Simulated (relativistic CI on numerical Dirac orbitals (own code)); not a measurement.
# Forbidden lines of Th³³⁺

Method of calculation: Dirac-Coulomb-Breit CI, KLI orbitals optimised for each configuration, model QED (radiative potential, 1s self-energy scaled to tabulated hydrogen-like ionisation energies), unscaled Slater integrals (own radial code, finite nucleus).

Configurations in the expansion (outside the closed core [Ar] 3d10): 4s²4p⁶4d¹⁰4f¹¹, 4s²4p⁶4d¹⁰4f¹⁰5s, 4s²4p⁶4d⁹4f¹², 4s²4p⁶4d¹⁰4f⁹5s², 4s²4p⁶4d¹⁰4f¹⁰5p, 4s²4p⁶4d⁸4f¹³, 4s²4p⁵4d¹⁰4f¹², 4s²4p⁶4d¹⁰4f¹⁰5d, 4s4p⁶4d¹⁰4f¹², 4s²4p⁴4d¹⁰4f¹³, 4s²4p⁵4d⁹4f¹³, 4p⁶4d¹⁰4f¹³, 4s4p⁶4d⁹4f¹³, 4s4p⁶4d¹⁰4f¹¹5s, 4s4p⁵4d¹⁰4f¹³, 4s4p⁶4d¹⁰4f¹¹6s. Levels of other configurations are missing.

```
λ vac (Å)                       Lower                        Upper  Type   A (s⁻¹)        gf  Branching (%)
   787.37  4s²4p⁶4d¹⁰4f¹¹ ²H°11/2 [3]  4s²4p⁶4d¹⁰4f¹¹ ²I°11/2 [21]    M1  2.48e+03  2.76e-06           13.2
   790.30  4s²4p⁶4d¹⁰4f¹¹ ⁴I°15/2 [1]  4s²4p⁶4d¹⁰4f¹¹ ²K°15/2 [12]    M1  8.56e+03  1.28e-05           96.4
   842.10  4s²4p⁶4d¹⁰4f¹¹ ²H°11/2 [3]  4s²4p⁶4d¹⁰4f¹¹ ²H°11/2 [17]    M1  1.72e+03  2.20e-06           15.3
   962.87   4s²4p⁶4d¹⁰4f¹¹ ²H°9/2 [7]   4s²4p⁶4d¹⁰4f¹¹ ²G°7/2 [25]    M1  4.35e+03  4.84e-06           36.7
   1025.4  4s²4p⁶4d¹⁰4f¹¹ ⁴I°13/2 [5]  4s²4p⁶4d¹⁰4f¹¹ ²I°11/2 [21]    M1  1.37e+04  2.59e-05           73.1
   1092.2   4s²4p⁶4d¹⁰4f¹¹ ²P°3/2 [4]   4s²4p⁶4d¹⁰4f¹¹ ²D°5/2 [14]    M1  4.12e+03  4.43e-06           85.9
   1102.4  4s²4p⁶4d¹⁰4f¹¹ ²H°11/2 [3]   4s²4p⁶4d¹⁰4f¹¹ ⁴G°9/2 [13]    M1  9.01e+03  1.64e-05           86.4
   1120.2  4s²4p⁶4d¹⁰4f¹¹ ⁴I°13/2 [5]  4s²4p⁶4d¹⁰4f¹¹ ²H°11/2 [17]    M1  8.86e+03  2.00e-05           78.5
   1197.6   4s²4p⁶4d¹⁰4f¹¹ ²G°9/2 [2]   4s²4p⁶4d¹⁰4f¹¹ ⁴F°7/2 [10]    M1  9.75e+03  1.68e-05           99.0
   1250.5   4s²4p⁶4d¹⁰4f¹¹ ²D°5/2 [6]   4s²4p⁶4d¹⁰4f¹¹ ⁴D°7/2 [20]    M1  3.11e+03  5.84e-06           57.1
   1264.3   4s²4p⁶4d¹⁰4f¹¹ ²G°9/2 [2]   4s²4p⁶4d¹⁰4f¹¹ ⁴G°11/2 [9]    M1  1.25e+03  3.59e-06           23.2
   1271.9   4s²4p⁶4d¹⁰4f¹¹ ²H°9/2 [7]   4s²4p⁶4d¹⁰4f¹¹ ⁴I°9/2 [23]    M1  8.78e+03  2.13e-05           52.9
   1311.6   4s²4p⁶4d¹⁰4f¹¹ ²D°5/2 [6]   4s²4p⁶4d¹⁰4f¹¹ ⁴D°3/2 [18]    M1  8.93e+03  9.21e-06           87.1
   1353.8  4s²4p⁶4d¹⁰4f¹¹ ⁴I°15/2 [1]   4s²4p⁶4d¹⁰4f¹¹ ⁴I°13/2 [5]    M1  1.34e+04  5.16e-05           98.9
   1432.1   4s²4p⁶4d¹⁰4f¹¹ ²G°9/2 [2]    4s²4p⁶4d¹⁰4f¹¹ ²H°9/2 [7]    M1  5.73e+03  1.76e-05           70.6
   1441.9  4s²4p⁶4d¹⁰4f¹¹ ⁴G°11/2 [9]   4s²4p⁶4d¹⁰4f¹¹ ⁴I°9/2 [23]    M1  6.88e+03  2.14e-05           41.4
   1458.2  4s²4p⁶4d¹⁰4f¹¹ ²H°11/2 [3]   4s²4p⁶4d¹⁰4f¹¹ ⁴G°11/2 [9]    M1  2.90e+03  1.11e-05           54.0
   1494.0   4s²4p⁶4d¹⁰4f¹¹ ²P°3/2 [4]   4s²4p⁶4d¹⁰4f¹¹ ⁴S°3/2 [11]    M1  7.10e+03  9.51e-06           96.6
   1626.3   4s²4p⁶4d¹⁰4f¹¹ ⁴F°7/2 [8]   4s²4p⁶4d¹⁰4f¹¹ ⁴G°5/2 [19]    M1  5.28e+03  1.26e-05           69.7
   1686.0  4s²4p⁶4d¹⁰4f¹¹ ²H°11/2 [3]    4s²4p⁶4d¹⁰4f¹¹ ²H°9/2 [7]    M1  2.39e+03  1.02e-05           29.4
```

Terms are leading LS components. Brackets give the number of a level in order of energy, since labels repeat. The list gives strong lines, with weight on those to low levels, among the lowest 200 of 2848 levels, so that lines to higher ones, which can be the strongest, are missing. Levels whose partners in the same complex of configurations lie outside the list can be far off, and so can their lines. Rates are taken at the computed energies, electric ones in the length gauge.

At this charge energies of transitions that change n are usually good to better than 1 %, and those within a shell (Δn = 0) to a few per cent. Terms inside the open d or f shell come out 10 to 20 % too wide with unscaled integrals.

LS names give the leading component of a level, which can be under half, so a name can repeat, a term be missing and a line seem to break the LS rules.

Cost: the calculation behind this needed 1.5 s of wall time on one thread (processor not recorded).
